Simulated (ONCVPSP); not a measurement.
## Pseudopotential generation for Bk (Z = 97): ONCV, PBEsol, scalar-relativistic.

ONCVPSP 4.0.1 was run on this input:

```
# ATOM AND REFERENCE CONFIGURATION
# atsym  z   nc   nv     iexc    psfile
  Bk 97.00   14    4  -116133      upf
#
#   n    l    f
    1    0    2.00
    2    0    2.00
    2    1    6.00
    3    0    2.00
    3    1    6.00
    3    2   10.00
    4    0    2.00
    4    1    6.00
    4    2   10.00
    4    3   14.00
    5    0    2.00
    5    1    6.00
    5    2   10.00
    5    3    8.00
    6    0    2.00
    6    1    6.00
    6    2    1.00
    7    0    2.00
#
# PSEUDOPOTENTIAL AND OPTIMIZATION
# lmax
    2
#
#   l,   rc,      ep,       ncon, nbas, qcut
    0    1.95    0.00    3    7    4.80
    1    1.70    0.00    3    8    5.40
    2    3.10    0.00    4    8    4.00
#
# LOCAL POTENTIAL
# lloc, lpopt,  rc(5),   dvloc0
    4    5    1.70    0.00
#
# VANDERBILT-KLEINMAN-BYLANDER PROJECTORs
# l, nproj, debl
    0    2    0.90
    1    2    3.70
    2    2    2.90
#
# MODEL CORE CHARGE
# icmod, fcfact, rcfact
    3    1.50    1.35
#
# LOG DERIVATIVE ANALYSIS
# epsh1, epsh2, depsh
   -4.00    5.00    0.02
#
# OUTPUT GRID
# rlmax, drl
    6.00    0.01
#
# TEST CONFIGURATIONS
# ncnf
    4
# nvcnf
#   n    l    f
    4
    6    0    2.00
    6    1    6.00
    6    2    1.00
    7    0    1.00
#
    4
    6    0    2.00
    6    1    6.00
    6    2    1.00
    7    0    0.00
#
    4
    6    0    2.00
    6    1    6.00
    6    2    0.00
    7    0    0.00
#
    5
    6    0    2.00
    6    1    6.00
    6    2    0.00
    7    0    2.00
    7    1    1.00
#
```

Command:

```bash
oncvpsp.x < Bk.dat > Bk.out
```

Output (shortened: citation, most of the input echo, consistency checks and plot data are left out):

```
ONCVPSP  (Optimized Norm-Conservinng Vanderbilt PSeudopotential)
scalar-relativistic version 4.0.1

#   n    l    f        energy (Ha)
    1    0    2.00    -4.8632250E+03
    2    0    2.00    -9.2831802E+02
    2    1    6.00    -7.5487360E+02
    3    0    2.00    -2.3843518E+02
    3    1    6.00    -1.9094189E+02
    3    2   10.00    -1.5334465E+02
    4    0    2.00    -6.2711870E+01
    4    1    6.00    -4.7249393E+01
    4    2   10.00    -3.2946969E+01
    4    3   14.00    -1.8206053E+01
    5    0    2.00    -1.4368376E+01
    5    1    6.00    -9.4607694E+00
    5    2   10.00    -4.6417369E+00
    5    3    8.00    -2.7852313E-01
    6    0    2.00    -2.1366165E+00
    6    1    6.00    -9.7633586E-01
    6    2    1.00    -7.1071372E-02
    7    0    2.00    -1.7043528E-01

Reference configufation results
  iterations    31
  all-electron total energy (Ha)   -3.20697189D+04

Begin loop to  construct optimized pseudo wave functions
and semi-local pseudopoentials for all angular momenta

Calculating optimized projector #   1

 for l=   0

    Fraction of norm inside rc  0.923419
    Optimizing pswf for qcut=   4.79 a_B^-1,  ecut=  11.47 Ha
    Residual kinetic energy error=  2.32D-04 Ha

    Energy error per electron        Cutoff
         Ha          eV             Ha
         0.01000     0.27211        7.05
         0.00100     0.02721        9.81
         0.00010     0.00272       23.67
         0.00001     0.00027       58.63

Calculating optimized projector #   2

 for l=   0

    Fraction of norm inside rc  0.051286
    Optimizing pswf for qcut=   4.79 a_B^-1,  ecut=  11.47 Ha
    Residual kinetic energy error=  1.63D-04 Ha

    Energy error per electron        Cutoff
         Ha          eV             Ha
         0.01000     0.27211        4.81
         0.00100     0.02721        9.33
         0.00010     0.00272       12.37
         0.00001     0.00027       40.49

   Wellstate for l =  1  n =  8
     eigenvalue =   2.7237
     asymptotic potential =   3.2237
     half-point radius =  3.2050

Calculating optimized projector #   1

 for l=   1

    Fraction of norm inside rc  0.585150
    Optimizing pswf for qcut=   5.39 a_B^-1,  ecut=  14.53 Ha
    Residual kinetic energy error=  6.42D-04 Ha

    Energy error per electron        Cutoff
         Ha          eV             Ha
         0.01000     0.27211        9.71
         0.00100     0.02721       13.84
         0.00010     0.00272       67.44
         0.00001     0.00027      120.85

Calculating optimized projector #   2

 for l=   1

    Fraction of norm inside rc  0.084769
    Optimizing pswf for qcut=   5.39 a_B^-1,  ecut=  14.53 Ha
    Residual kinetic energy error=  2.00D-03 Ha

    Energy error per electron        Cutoff
         Ha          eV             Ha
         0.01000     0.27211       11.75
         0.00100     0.02721       16.69
         0.00010     0.00272       55.97
         0.00001     0.00027       93.82

   Wellstate for l =  2  n =  9
     eigenvalue =   2.8289
     asymptotic potential =   3.3289
     half-point radius =  4.9883

Calculating optimized projector #   1

 for l=   2

    Fraction of norm inside rc  0.570006
    Optimizing pswf for qcut=   4.00 a_B^-1,  ecut=   8.00 Ha
    Residual kinetic energy error=  8.40D-06 Ha

    Energy error per electron        Cutoff
         Ha          eV             Ha
         0.01000     0.27211        4.07
         0.00100     0.02721        5.59
         0.00010     0.00272        6.80
         0.00001     0.00027        7.92

Calculating optimized projector #   2

 for l=   2

    Fraction of norm inside rc  0.222390
    Optimizing pswf for qcut=   4.00 a_B^-1,  ecut=   8.00 Ha
    Residual kinetic energy error=  6.09D-04 Ha

    Energy error per electron        Cutoff
         Ha          eV             Ha
         0.01000     0.27211        5.93
         0.00100     0.02721        7.59
         0.00010     0.00272       17.03
         0.00001     0.00027       29.14

Construct Vanderbilt / Kleinmman-Bylander projectors

B matrix Hermiticity error, ll=   0
   1   2    2.2947E-04

  Orthonormal projector coefficients  7.1245E+00  1.3231E+00

B matrix Hermiticity error, ll=   1
   1   2   -5.4171E-04

  Orthonormal projector coefficients  7.3118E+00  1.4080E+00

B matrix Hermiticity error, ll=   2
   1   2    1.2694E-04

  Orthonormal projector coefficients  4.1230E+00  6.5816E-01

Model core correction analysis
  based on d2Exc/dn_idn_j

d2excae - all-electron derivatives

   -2.138345D-02   -1.705279D-02   -4.276626D-03   -1.335589D-03
   -1.705274D-02   -1.923335D-02   -8.846996D-03   -3.363837D-03
   -4.276592D-03   -8.846873D-03   -1.649414D-02   -1.753550D-02
   -1.335515D-03   -3.363397D-03   -1.753109D-02   -2.383547D-02

d2excps - pseudofunction derivatives with no core correction

   -4.711691D-02   -2.836107D-02   -6.387275D-03   -3.361111D-03
   -2.836229D-02   -2.787817D-02   -1.124938D-02   -4.316241D-03
   -6.387455D-03   -1.124930D-02   -1.829521D-02   -1.872783D-02
   -3.362132D-03   -4.315729D-03   -1.872282D-02   -2.511421D-02

rms 2nd derivative error    8.027008E-03

rmatch, rhocmatch    1.3620    3.5459

Teter function model core charge with specified parameters

d2excps - pseudofunction derivatives with core correction

   -3.486190D-02   -2.337645D-02   -5.672931D-03   -2.460036D-03
   -2.337676D-02   -2.459220D-02   -1.065734D-02   -4.078634D-03
   -5.672931D-03   -1.065721D-02   -1.815394D-02   -1.870600D-02
   -2.460049D-03   -4.078135D-03   -1.870098D-02   -2.503542D-02

rms 2nd derivative error    4.410969E-03

Pseudoatom total energy  -36.783009

Diagnostic tests using Vanderbilt-Kleinman-Bylander pseudopotentials
  1 or more projectors used as specified by nproj input data

   l    rcore       rmatch      e in        delta e   norm test  slope test

   0   1.9501269   2.0093370  -2.1366165   0.0000558   1.0002203   1.0002381
   0   1.9501269   2.0093370  -0.1704353   0.0000033   1.0000441   1.0000348

   1   1.7096504   1.7615590  -0.9763359   0.0000982   1.0001264   1.0003426
   1   1.7096504   1.7615590   2.7236641   0.0000420   1.0005421   1.0005421

   2   3.1096060   3.2040204  -0.0710714   0.0000001   1.0000179   1.0000198
   2   3.1096060   3.2040204   2.8289286   0.0000016   1.0001371   1.0001371

 Testing for bound ghosts
   n   l    E NL Schr. Eq   E Basis Diag.   E Cutoff

   1   0       -2.136561       -2.136597     50.03
   2   0       -0.170432       -0.126965     50.03

   2   1       -0.976238       -0.975985    103.37

   3   2       -0.071071       -0.069771     35.59

 Testing for highly-localized positive-energy ghosts
       l    <radius>/rc     E Basis Diag.   E Cutoff

       0        0.773522        2.942524     50.03  WARNING - GHOST(+)

Test configuration 0

   n   l     f        eae           eps        diff
   1   0  2.0000-4863.22503314
   2   0  2.0000 -928.31802227
   2   1  6.0000 -754.87360274
   3   0  2.0000 -238.43517542
   3   1  6.0000 -190.94188526
   3   2 10.0000 -153.34465360
   4   0  2.0000  -62.71187000
   4   1  6.0000  -47.24939289
   4   2 10.0000  -32.94696925
   4   3 14.0000  -18.20605285
   5   0  2.0000  -14.36837628
   5   1  6.0000   -9.46076935
   5   2 10.0000   -4.64173693
   5   3  8.0000   -0.27852313
   6   0  2.0000   -2.13661654   -2.13656078    5.58D-05
   6   1  6.0000   -0.97633586   -0.97623766    9.82D-05
   6   2  1.0000   -0.07107137   -0.07107131    6.15D-08
   7   0  2.0000   -0.17043528   -0.17043199    3.29D-06

    Total energies and differences
      AE_ref= -3.20697189D+04  AE_tst= -3.20697189D+04  dif=  0.00D+00
      PS_ref= -3.67830086D+01  PS_tst= -3.67830086D+01  dif= -2.84D-14
      PSP excitation error=  2.84D-14

Test configuration 1

   n   l     f        eae           eps        diff
   1   0  2.0000-4863.46571130
   2   0  2.0000 -928.55768181
   2   1  6.0000 -755.11326673
   3   0  2.0000 -238.67451030
   3   1  6.0000 -191.18122019
   3   2 10.0000 -153.58395783
   4   0  2.0000  -62.95129769
   4   1  6.0000  -47.48882265
   4   2 10.0000  -33.18638084
   4   3 14.0000  -18.44543122
   5   0  2.0000  -14.60774798
   5   1  6.0000   -9.70017506
   5   2 10.0000   -4.88116279
   5   3  8.0000   -0.51784131
   6   0  2.0000   -2.37662899   -2.38145772   -4.83D-03
   6   1  6.0000   -1.21602814   -1.21884807   -2.82D-03
   6   2  1.0000   -0.28734627   -0.28783966   -4.93D-04
   7   0  1.0000   -0.36975474   -0.36961323    1.42D-04

    Total energies and differences
      AE_ref= -3.20697189D+04  AE_tst= -3.20694511D+04  dif=  2.68D-01
      PS_ref= -3.67830086D+01  PS_tst= -3.65150200D+01  dif=  2.68D-01
      PSP excitation error= -1.30D-04

Test configuration 2

   n   l     f        eae           eps        diff
   1   0  2.0000-4863.74531701
   2   0  2.0000 -928.83578660
   2   1  6.0000 -755.39137937
   3   0  2.0000 -238.95189731
   3   1  6.0000 -191.45860302
   3   2 10.0000 -153.86132317
   4   0  2.0000  -63.22880555
   4   1  6.0000  -47.76633373
   4   2 10.0000  -33.46386592
   4   3 14.0000  -18.72284442
   5   0  2.0000  -14.88513420
   5   1  6.0000   -9.97763512
   5   2 10.0000   -5.15872266
   5   3  8.0000   -0.79485763
   6   0  2.0000   -2.65502517   -2.66820689   -1.32D-02
   6   1  6.0000   -1.49244140   -1.50018106   -7.74D-03
   6   2  1.0000   -0.53403776   -0.53499671   -9.59D-04

    Total energies and differences
      AE_ref= -3.20697189D+04  AE_tst= -3.20689736D+04  dif=  7.45D-01
      PS_ref= -3.67830086D+01  PS_tst= -3.60379874D+01  dif=  7.45D-01
      PSP excitation error=  3.26D-04

Test configuration 3

psatom: WARNING lschvkbb convergence error n,l,iter=   3   2   3
ea(ii),et,emin,emax -7.107131E-02 -7.817844E-02 -7.817844E-02 -7.817844E-02
run_config: WARNING for fully non-local PS atom, stg. 1
 WARNING no output for configuration 4

Test configuration 4

   n   l     f        eae           eps        diff
   1   0  2.0000-4863.32165428
   2   0  2.0000 -928.41601290
   2   1  6.0000 -754.97158864
   3   0  2.0000 -238.53215856
   3   1  6.0000 -191.03884895
   3   2 10.0000 -153.44182071
   4   0  2.0000  -62.80887488
   4   1  6.0000  -47.34643414
   4   2 10.0000  -33.04405550
   4   3 14.0000  -18.30302021
   5   0  2.0000  -14.46571823
   5   1  6.0000   -9.55841646
   5   2 10.0000   -4.74015415
   5   3  8.0000   -0.37694653
   6   0  2.0000   -2.23763185   -2.24400873   -6.38D-03
   6   1  6.0000   -1.07275758   -1.07765859   -4.90D-03
   7   0  2.0000   -0.22085299   -0.22127765   -4.25D-04
   7   1  1.0000   -0.07134103   -0.07162579   -2.85D-04

    Total energies and differences
      AE_ref= -3.20697189D+04  AE_tst= -3.20696710D+04  dif=  4.79D-02
      PS_ref= -3.67830086D+01  PS_tst= -3.67346841D+01  dif=  4.83D-02
      PSP excitation error= -3.94D-04
```

The run took about 7.3 s on one core of a shared server CPU.
